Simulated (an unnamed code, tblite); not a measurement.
Cost and result up the ladder for Ge(OAc)2 (C₄H₆GeO₄) (15 atoms). The state is a singlet with charge 0. Geometry: PBE-D4/def2-SVP.

Cartesian coordinates in Å:
```
Ge 1.0055 -1.6445 0.3782
O -1.1315 -1.9851 -0.2337
C -1.4158 -1.1803 0.6961
C -2.8310 -0.8228 1.0517
O -0.4441 -0.6349 1.3659
H -3.5420 -1.4526 0.4887
H -3.0053 0.2452 0.8069
H -2.9856 -0.9345 2.1430
O 2.1949 0.2487 0.6334
C 1.8238 0.5149 -0.5430
C 2.2592 1.7573 -1.2671
O 1.0264 -0.3157 -1.1474
H 3.0328 2.2912 -0.6877
H 1.3792 2.4181 -1.4089
H 2.6337 1.4949 -2.2761
```

The unnamed code on 4 threads of Arm Neoverse V1 on a shared host; xTB runs through tblite. Times are rough, summed over both states, and most runs start from the orbitals of an earlier one. PBE0-D4/def2-TZVP serves as the yardstick here, not as an exact answer. The other state is a doublet.

The xTB rows come from tblite.

Raw xTB energies of ions are shifted by several eV.

```
                         level  functions  wall time  vertical IE (eV)  difference from PBE0-D4/def2-TZVP (eV)
                      GFN2-xTB         47          -             14.30                                    5.04
                      GFN1-xTB         53          -             14.50                                    5.23
PBE-D4/def2-TZVP (with forces)        332       24 s              8.94                                   -0.33
            BHLYP-D4/def2-TZVP        332       50 s              9.52                                    0.26
             PBE0-D4/def2-TZVP        332       64 s              9.26                                    0.00
```
